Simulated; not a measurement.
trans-NiMe2(CO)2 (C₄H₆NiO₂). The state is a singlet with charge 0. Geometry PBE-D4/def2-SVP.

Cartesian coordinates in Å:
```
C -1.152 0.436 -1.592
C -1.248 -1.084 0.615
C 1.159 -0.451 1.570
C 1.232 1.113 -0.589
Ni -0.003 0.000 -0.006
O -2.058 -1.791 1.034
O 2.043 1.845 -0.961
H -2.233 0.377 -1.358
H -0.913 -0.330 -2.361
H -0.940 1.438 -2.013
H 0.906 0.279 2.369
H 2.237 -0.359 1.337
H 0.971 -1.473 1.954
```

At HF/def2-TZVP the restricted singlet is unstable: a solution with broken spin symmetry lies lower. The restricted singlet is unstable towards broken spin symmetry in Hartree–Fock (as tested in another run); at PBE-D4/def2-TZVP, r2SCAN-D4/def2-TZVP, PBE0-D4/def2-SVP, PBE0-D4/def2-TZVP this wasn't settled. Another isomer (singlet) lies 0.02 eV lower at PBE0-D4/def2-TZVP; other spin states weren't run for this one.

Question: Estimate the orbital energies around the gap (eV) with HF/def2-TZVP, PBE-D4/def2-TZVP, r2SCAN-D4/def2-TZVP, PBE0-D4/def2-SVP, PBE0-D4/def2-TZVP.

Answer: 
| orbital | HF/def2-TZVP | PBE-D4/def2-TZVP | r2SCAN-D4/def2-TZVP | PBE0-D4/def2-SVP | PBE0-D4/def2-TZVP |
| --- | --- | --- | --- | --- | --- |
| HOMO−13 | -18.16 | -11.72 | -12.13 | -13.52 | -13.55 |
| HOMO−12 | -17.99 | -11.67 | -12.08 | -13.44 | -13.47 |
| HOMO−11 | -17.92 | -11.57 | -12.00 | -13.39 | -13.42 |
| HOMO−10 | -17.88 | -11.02 | -11.53 | -12.76 | -12.86 |
| HOMO−9 | -16.80 | -9.54 | -9.91 | -10.96 | -11.05 |
| HOMO−8 | -16.14 | -9.50 | -9.87 | -10.95 | -11.05 |
| HOMO−7 | -15.12 | -9.42 | -9.78 | -10.76 | -10.85 |
| HOMO−6 | -14.29 | -8.83 | -9.20 | -10.18 | -10.28 |
| HOMO−5 | -14.15 | -8.35 | -8.52 | -9.31 | -9.44 |
| HOMO−4 | -13.87 | -7.05 | -7.32 | -8.71 | -8.85 |
| HOMO−3 | -13.73 | -6.99 | -7.16 | -8.40 | -8.62 |
| HOMO−2 | -13.59 | -6.18 | -6.35 | -7.76 | -7.98 |
| HOMO−1 | -11.11 | -5.89 | -6.11 | -7.54 | -7.75 |
| HOMO | -9.50 | -5.82 | -6.03 | -6.99 | -7.08 |
| LUMO | 1.28 | -3.29 | -3.19 | -2.24 | -2.36 |
| LUMO+1 | 2.37 | -2.02 | -1.87 | -0.63 | -0.76 |
| LUMO+2 | 3.09 | -1.81 | -1.59 | -0.53 | -0.72 |
| LUMO+3 | 3.31 | -1.72 | -1.53 | -0.48 | -0.63 |
| LUMO+4 | 3.46 | -1.53 | -1.33 | -0.43 | -0.50 |
| LUMO+5 | 5.00 | 0.31 | 0.88 | 1.14 | 0.97 |

Cost: 5 timed runs behind this (inputs of 13 atoms) took 2.3 to 5.5 s of wall time each (median 4.2 s), on 4 threads of AMD EPYC 7B13. For example: PBE0-D4/def2-SVP single point, 2.3 s; PBE-D4/def2-TZVP single point, 3.4 s; PBE0-D4/def2-TZVP single point, 5.5 s; r2SCAN-D4/def2-TZVP single point, 5.5 s. Launch command: `dft run in.yaml --threads 4 --pin off --events-out ev --progress --plain --max-ram 4787MiB`. This isn't a like-for-like benchmark. The hosts were shared with other jobs. The program was a development build.
